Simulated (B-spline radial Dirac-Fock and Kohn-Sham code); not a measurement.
# X-ray lines that fill the L2 vacancy in Cm³⁺

System: Cm³⁺ in the configuration [Rn] 5f7, inside a Watson sphere of charge -3 and radius 2.7 Å (a model of the Madelung potential; inside it an electron's potential energy is raised by 16.0 eV).

The run's input, task.json:

```json
{"items": [{
  "Z": 96,
  "q": 3,
  "cfg": [[1, 0, 2], [2, 0, 2], [2, 1, 6], [3, 0, 2], [3, 1, 6], [3, 2, 10], [4, 0, 2], [4, 1, 6], [4, 2, 10], [4, 3, 14], [5, 0, 2], [5, 1, 6], [5, 2, 10], [5, 3, 7], [6, 0, 2], [6, 1, 6]],
  "A": 247,
  "rrms": 5.8153,
  "watson": [-3, 2.7],
  "do": ["binding", "quiet", "decay"],
  "holes": ["K", "L1", "L2", "L3", "M1", "M2", "M3", "M4", "M5", "N1", "N2", "N3", "N4", "N5", "N6", "N7"]
}]}
```

Command: `python xray_run.py task.json out`

These are calculated numbers from an atomic code on a B-spline grid; the model is a relativistic independent-particle model: LDA orbitals of the hole state, radiative multipoles to third order, Auger rates from the Coulomb interaction with a continuum orbital, Dirac-Fock energies.

```tsv
line	multipole	energy (eV)	width (meV)	share (%)
Lη (L2-M1)	E1	17306.8	111	2.11
L2-M3	E2	18805.4	6.13	0.117
Lβ1 (L2-M4)	E1	19425.2	3960	75.5
Lγ5 (L2-N1)	E1	21960.7	30.7	0.586
L2-N3	E2	22438.8	1.91	0.0365
Lγ1 (L2-N4)	E1	22727.9	923	17.6
L2-N6	E2	23163.9	6.48	0.124
L2-O1	E1	23262.8	8.32	0.159
Lγ6 (L2-O4)	E1	23523.0	194	3.70
L2-P1	E1	23597.7	1.75	0.0334
```

The listed lines hold 100.0 % of the radiative rate. The radiative width is 5.24 eV in the length form and 5.38 eV in the velocity form; the two differ because the transition energies are not eigenvalue differences of the potential that gave the orbitals.
